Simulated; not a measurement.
Question: Species: the actinium ion Ac2+. Configuration: [Rn] 6d1 (not the ground configuration). All-electron calculation, Dirac Kohn-Sham, PBE, spin-unpolarised, spherical densities, finite nucleus; open shells fill j = l - 1/2 first; Fermi nuclear charge, rms radius 5.6697 fm. Program: a radial shooting solver on a logarithmic mesh with Libxc functionals. Some entries of the table are withheld. Estimate them.

orbital  occ.  eigenvalue (hartree)  <r^2> (bohr^2)  r(max) (bohr)
1s1/2       2             -3923.704       0.0002874       0.008617
2s1/2       2             -724.0136        0.004257        0.05105
2p1/2       2                   (1)        0.002951        0.03672
2p3/2       4                   (2)        0.004120        0.04527
3s1/2       2             -180.8539         0.02752         0.1439
3p1/2       2             -168.8963         0.02479            (3)
3p3/2       4             -141.6303         0.03097            (4)
3d3/2       4             -122.2506         0.02335         0.1160
3d5/2       6             -116.6244         0.02500         0.1206
4s1/2       2             -45.26674          0.1288         0.3210
4p1/2       2             -39.91155          0.1290         0.3172
4p3/2       4             -32.92750          0.1575         0.3507
4d3/2       4             -24.27429          0.1587         0.3393
4d5/2       6             -22.97923          0.1680         0.3491
4f5/2       6             -11.64127          0.1665         0.3000
4f7/2       8             -11.31510          0.1714         0.3043
5s1/2       2             -10.05717          0.5718         0.6754
5p1/2       2              -8.03856             (5)         0.6979
5p3/2       4              -6.47241             (6)         0.7699
5d3/2       4              -3.51997           1.015            (7)
5d5/2       6              -3.29304           1.080            (8)
6s1/2       2              -1.93387           2.864          1.466
6p1/2       2              -1.37311           3.633          1.613
6p3/2       4              -1.12361           4.588          1.805
6d3/2       1              -0.49900           9.659          2.442
6d5/2       0              -0.47904           10.34          2.529

Answer: 
(1) 2p1/2 eigenvalue (hartree): -697.9645
(2) 2p3/2 eigenvalue (hartree): -578.5487
(3) 3p1/2 r(max) (bohr): 0.1334
(4) 3p3/2 r(max) (bohr): 0.1504
(5) 5p1/2 <r^2> (bohr^2): 0.6284
(6) 5p3/2 <r^2> (bohr^2): 0.7695
(7) 5d3/2 r(max) (bohr): 0.8438
(8) 5d5/2 r(max) (bohr): 0.8683

Time and hardware: the run behind this took 0.24 s (wall time) on one thread (processor not recorded).
